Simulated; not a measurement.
The einsteinium ion Es26+, configuration [Xe] 4f14 5d5. All-electron calculation, scalar-relativistic Kohn-Sham, PBE, spin-unpolarised, spherical densities, finite nucleus; Fermi nuclear charge, rms radius 5.85 fm (estimated from 0.836 A^(1/3) + 0.57 fm). Program: a radial shooting solver on a logarithmic mesh with Libxc functionals.

Unscreened Slater integrals over Kohn-Sham orbitals (hartree). Empty in this configuration: 6s.

| integral | value |
|---|---|
| F0(5d,5d) | 1.3372 |
| F2(5d,5d) | 0.71096 |
| F4(5d,5d) | 0.49224 |
| F0(5d,5p) | 1.3922 |
| F2(5d,5p) | 0.73780 |
| G1(5d,5p) | 0.92910 |
| G3(5d,5p) | 0.59295 |
| F0(5d,5s) | 1.4478 |
| G2(5d,5s) | 0.66834 |
| F0(5d,4f) | 1.6677 |
| F2(5d,4f) | 0.50140 |
| F4(5d,4f) | 0.25383 |
| G1(5d,4f) | 0.14263 |
| G3(5d,4f) | 0.15394 |
| G5(5d,4f) | 0.13056 |
| F0(5d,6s) | 1.0535 |
| G2(5d,6s) | 0.17641 |
| F0(5p,5p) | 1.4580 |
| F2(5p,5p) | 0.78643 |
| F0(5p,5s) | 1.5256 |
| G1(5p,5s) | 1.0042 |
| F0(5p,4f) | 1.7838 |
| F2(5p,4f) | 0.58066 |
| G2(5p,4f) | 0.17406 |
| G4(5p,4f) | 0.16381 |
| F0(5p,6s) | 1.0760 |
| G1(5p,6s) | 0.11773 |
| F0(5s,5s) | 1.6095 |
| F0(5s,4f) | 1.9310 |
| G3(5s,4f) | 0.22349 |
| F0(5s,6s) | 1.0996 |
| G0(5s,6s) | 0.075809 |
| F0(4f,4f) | 2.9701 |
| F2(4f,4f) | 1.5521 |
| F4(4f,4f) | 1.0073 |
| F6(4f,4f) | 0.73518 |
| F0(4f,6s) | 1.2064 |
| G3(4f,6s) | 0.060512 |
| F0(6s,6s) | 0.92487 |

Derived for the open shells (J is the average intra-shell exchange parameter used in DFT+U). 5d: Racah B = F2/49 - 5 F4/441 = 0.008928 hartree, C = 35 F4/441 = 0.03907 hartree, C/B = 4.38, F4/F2 = 0.692, J = (F2 + F4)/14 = 0.08594 hartree.

Time and hardware: the calculation behind this took 0.15 s (wall time) on one thread (processor not recorded).
